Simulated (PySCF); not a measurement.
F₄Ga₂H₂, neutral, multiplicity 1. Atoms are numbered in the order given.

```xyz
8

Ga    -0.4206     1.4245     0.0000
Ga     0.4206    -1.4245     0.0000
H     -1.8897     1.8714     0.0000
F      1.0248     2.3972     0.0000
F      0.0000     0.0000     1.2255
H      1.8897    -1.8714     0.0000
F      0.0000     0.0000    -1.2255
F     -1.0248    -2.3972     0.0000
```

Coordinates come from a PBE0-D3(BJ)/def2-SVP optimisation. The isomer is the one that the SMILES or the coordinates give; other isomers of the formula were not compared.

Method: C-PCM-B3LYP/def2-SVP (PySCF).

The values are the electrostatic part of the solvation free energy, E(continuum) − E(gas) at the gas-phase geometry, in a cavity of scaled van der Waals radii (PySCF's table); cavitation and dispersion terms are not included. A continuum can't describe solvent molecules that bind to the metal. In vacuum the orbital gap is 9.02 eV. The dipole moment in vacuum is 0.00 D.

Computed values in water (ε = 78.36), dimethylsulfoxide (ε = 46.83), benzene (ε = 2.27):
| solvent | ε | ΔG(elec) (kcal/mol) | dipole (D) | gap (eV) |
|---|---|---|---|---|
| water | 78.36 | -7.8 | 0.00 | 9.00 |
| dimethylsulfoxide | 46.83 | -7.7 | 0.00 | 9.00 |
| benzene | 2.27 | -4.3 | 0.00 | 9.02 |
